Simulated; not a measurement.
Reactions of `[CH3][Nb](=[O])([F])[Cl]`.

Program: an electronic-structure code. Geometries: PBE0-D4/def2-TZVP. ΔE: electronic, gas phase. CCSD(T)/CBS is the MP2 limit (def2-TZVPP, def2-QZVPP) plus CCSD(T) − MP2 in def2-TZVPP, frozen cores. This one scheme is used for every species. DFT in def2-TZVPP. def2 core potentials past Kr. For Nb outer-core shells are correlated without core-valence functions, which leaves a few kJ/mol of doubt a bond. One conformer a species, not always the lowest.

```csv
reaction,B97M-V (kJ/mol),ωB97X-V (kJ/mol),CCSD(T)/CBS(def2) (kJ/mol)
`[CH3][Nb](=[O])([F])[Cl]` + NH₃ → `[CH3][Nb]([NH2])(=[O])[F]` + HCl,77,67,67
`[CH3][Nb](=[O])([F])[Cl]` + H₂O → `[O]=[Nb]([OH])([F])[Cl]` + CH₄,-163,-160,-147
`[CH3][Nb](=[O])([F])[Cl]` + H₂O → `[CH3][Nb](=[O])([OH])[F]` + HCl,23,16,25
`[CH3][Nb](=[O])([F])[Cl]` + HCl → `[O]=[Nb]([F])([Cl])[Cl]` + CH₄,-179,-168,-166
`[CH3][Nb](=[O])([F])[Cl]` + H–F → `[O]=[Nb]([F])([F])[Cl]` + CH₄,-194,-188,-168
`[CH3][Nb](=[O])([F])[Cl]` + H–F → `[CH3][Nb](=[O])([F])[F]` + HCl,-14,-18,-1
`[CH3][Nb](=[O])([F])[Cl]` + NH₃ → `[CH3][Nb]([NH2])(=[O])[Cl]` + H–F,86,79,63
`[CH3][Nb](=[O])([F])[Cl]` + NH₃ → `[NH2][Nb](=[O])([F])[Cl]` + CH₄,-116,-116,-112
```

Largest T1 diagnostic: 0.022, for `[O]=[Nb]([OH])([F])[Cl]`.

Wall times of runs on species here (2 to 10 atoms): CCSD(T)/def2-QZVPP single point (5 runs), 0.75 to 10 s each on 2 threads; CCSD(T)/def2-TZVPP single point (14 runs), 0.25 s to 5.4 min each on 2 to 4 threads, plus one NVIDIA H100 GPU for one of the runs. They ran on various AMD EPYC, Arm Neoverse and Intel Xeon processors (where recorded). Some hosts and some GPUs were shared, and the program was a development build.
